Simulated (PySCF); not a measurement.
A series of related molecules.

All values: PBE0/pcSseg-1 (PySCF) at GFN2-xTB geometries, gas phase, one conformer each.

Problem. Rank by dipole moment, lowest first.
A. `[CH2:1]=[C:2]1[CH2:3][O:4][CH2:5][C@@:6]1([F:7])[Cl:8]` with C1–C2–C3–O4 170°, C2–C3–O4–C5 29°, C3–O4–C5–C6 -35°, O4–C5–C6–F7 148°
B. `[CH2:1]=[C:2]([CH2:3][O:4][CH3:5])[CH:6]([F:7])[F:8]` with C1–C2–C3–O4 125°, C2–C3–O4–C5 177°, C1–C2–C6–F7 113°
C. `[CH2:1]=[C:2]([CH2:3][O:4][CH3:5])[C@@H:6]([F:7])[Cl:8]` with C1–C2–C3–O4 126°, C2–C3–O4–C5 179°, C1–C2–C6–F7 -15°
D. `[CH2:1]=[CH:2][C@@H:3]([O:4][CH3:5])[C:6](=[CH2:7])[C@H:8]([F:9])[Cl:10]` with C1–C2–C3–O4 -5°, C2–C3–O4–C5 -169°, C2–C3–C6–C7 113°, C3–C6–C8–F9 -147°
E. `[CH2:1]=[C:2]([CH2:3][O:4][CH3:5])[CH2:6][C@H:7]([F:8])[Cl:9]` with C1–C2–C3–O4 -125°, C2–C3–O4–C5 179°, C1–C2–C6–C7 92°, C2–C6–C7–F8 -68°

Solution. A (2.03 D), D (2.75 D), B (2.96 D), C (3.12 D), E (3.89 D).

Problem. Rank by the highest Hirshfeld charge on any atom, lowest value first.
A. `C=C1COC[C@@]1(F)Cl`
B. `C=C(COC)[C@@](F)(Cl)CC`
C. `C#C/C=C(\COC)[C@H](F)Cl`

Solution. C (+0.096 e), A (+0.126 e), B (+0.142 e).

Problem. Rank by LUMO energy, highest first.
A. `C=C(COC)C[C@H](F)Cl`
B. `C#C/C=C(\COC)[C@H](F)Cl`
C. `C=C(COC)[C@@H](F)Cl`
D. `C=C1COC[C@@]1(F)Cl`
E. `C=C(OCOC)[C@H](F)Cl`
F. `C=C[C@@H](OC)C(=C)[C@H](F)Cl`

Solution. A (-0.30 eV), E (-0.42 eV), C (-0.69 eV), F (-0.92 eV), D (-1.05 eV), B (-1.60 eV).

All values together:

```csv
SMILES,change,formula,μ (D),HOMO (eV),LUMO (eV),lowest IAO charge (e),highest IAO charge (e),lowest Hirshfeld charge (e),highest Hirshfeld charge (e)
C=C(COC)[C@@H](F)Cl,parent,C5H8ClFO,3.12,-7.78,-0.69,-0.396 (O),+0.186 (C),-0.138 (O),+0.094 (C)
C=C(OCOC)[C@H](F)Cl,O inserted into a C-C bond,C5H8ClFO2,1.90,-7.31,-0.42,-0.407 (C),+0.182 (C),-0.144 (C),+0.093 (C)
C=C(COC)C(F)F,Cl replaced by F,C5H8F2O,2.96,-7.74,-0.37,-0.396 (O),+0.439 (C),-0.139 (O),+0.143 (C)
C=C1COC[C@@]1(F)Cl,ring closed by a new C-C bond,C5H6ClFO,2.03,-7.64,-1.05,-0.389 (O),+0.293 (C),-0.148 (O),+0.126 (C)
C=C(COC)C[C@H](F)Cl,CH2 inserted into a C-C bond,C6H10ClFO,3.89,-7.70,-0.30,-0.397 (O),+0.193 (C),-0.126 (O),+0.093 (C)
COC[C@@H](C)[C@H](F)Cl,H2 added to a C-C multiple bond,C5H10ClFO,3.08,-7.72,0.93,-0.428 (C),+0.182 (C),-0.137 (O),+0.095 (C)
C=C[C@@H](OC)C(=C)[C@H](F)Cl,H on C replaced by vinyl,C7H10ClFO,2.75,-7.55,-0.92,-0.390 (O),+0.183 (C),-0.117 (O),+0.091 (C)
C#C/C=C(\COC)[C@H](F)Cl,H on C replaced by ethynyl,C7H8ClFO,3.12,-7.38,-1.60,-0.396 (O),+0.207 (H),-0.138 (O),+0.096 (C/H)
C=C(COC)[C@@](F)(Cl)CC,H on C replaced by C2H5,C7H12ClFO,2.74,-7.63,-0.55,-0.424 (C),+0.325 (C),-0.133 (O),+0.142 (C)
```

Conformers: `[CH2:1]=[C:2]([CH2:3][O:4][CH3:5])[C@@H:6]([F:7])[Cl:8]` with C1–C2–C3–O4 126°, C2–C3–O4–C5 179°, C1–C2–C6–F7 -15°; `[CH2:1]=[C:2]([O:3][CH2:4][O:5][CH3:6])[C@H:7]([F:8])[Cl:9]` with C1–C2–O3–C4 6°, C2–O3–C4–O5 175°, O3–C4–O5–C6 -68°, C1–C2–C7–F8 24°; `[CH2:1]=[C:2]([CH2:3][O:4][CH3:5])[CH:6]([F:7])[F:8]` with C1–C2–C3–O4 125°, C2–C3–O4–C5 177°, C1–C2–C6–F7 113°; `[CH2:1]=[C:2]1[CH2:3][O:4][CH2:5][C@@:6]1([F:7])[Cl:8]` with C1–C2–C3–O4 170°, C2–C3–O4–C5 29°, C3–O4–C5–C6 -35°, O4–C5–C6–F7 148°; `[CH2:1]=[C:2]([CH2:3][O:4][CH3:5])[CH2:6][C@H:7]([F:8])[Cl:9]` with C1–C2–C3–O4 -125°, C2–C3–O4–C5 179°, C1–C2–C6–C7 92°, C2–C6–C7–F8 -68°; `[CH3:1][O:2][CH2:3][C@@H:4]([CH3:5])[C@H:6]([F:7])[Cl:8]` with C1–O2–C3–C4 180°, O2–C3–C4–C5 174°, C3–C4–C6–F7 -67°; `[CH2:1]=[CH:2][C@@H:3]([O:4][CH3:5])[C:6](=[CH2:7])[C@H:8]([F:9])[Cl:10]` with C1–C2–C3–O4 -5°, C2–C3–O4–C5 -169°, C2–C3–C6–C7 113°, C3–C6–C8–F9 -147°; `[CH:1]#[C:2]/[CH:3]=[C:4](\[CH2:5][O:6][CH3:7])[C@H:8]([F:9])[Cl:10]` with C3–C4–C5–O6 -129°, C4–C5–O6–C7 180°, C3–C4–C8–F9 17°; `[CH2:1]=[C:2]([CH2:3][O:4][CH3:5])[C@@:6]([F:7])([Cl:8])[CH2:9][CH3:10]` with C1–C2–C3–O4 102°, C2–C3–O4–C5 -178°, C1–C2–C6–F7 -1°, C2–C6–C9–C10 176°.

Problem. Give the shifts from the parent, `C=C(COC)[C@@H](F)Cl`.

Solution. 
```tsv
SMILES	change in μ (D)	change in HOMO (eV)	change in LUMO (eV)
C=C(OCOC)[C@H](F)Cl	-1.22	+0.47	+0.27
C=C(COC)C(F)F	-0.16	+0.04	+0.32
C=C1COC[C@@]1(F)Cl	-1.09	+0.14	-0.36
C=C(COC)C[C@H](F)Cl	+0.77	+0.08	+0.39
COC[C@@H](C)[C@H](F)Cl	-0.04	+0.06	+1.62
C=C[C@@H](OC)C(=C)[C@H](F)Cl	-0.37	+0.23	-0.23
C#C/C=C(\COC)[C@H](F)Cl	0.00	+0.40	-0.91
C=C(COC)[C@@](F)(Cl)CC	-0.38	+0.15	+0.14
```

Time and hardware: 9 timed runs behind this (PBE0/pcSseg-1 NMR shielding; inputs of 14 to 22 atoms) needed 38 s to 1.9 min of wall time each (median 55 s), on one thread of Arm Neoverse N1 or Arm Neoverse V1. The hosts were shared with other jobs.
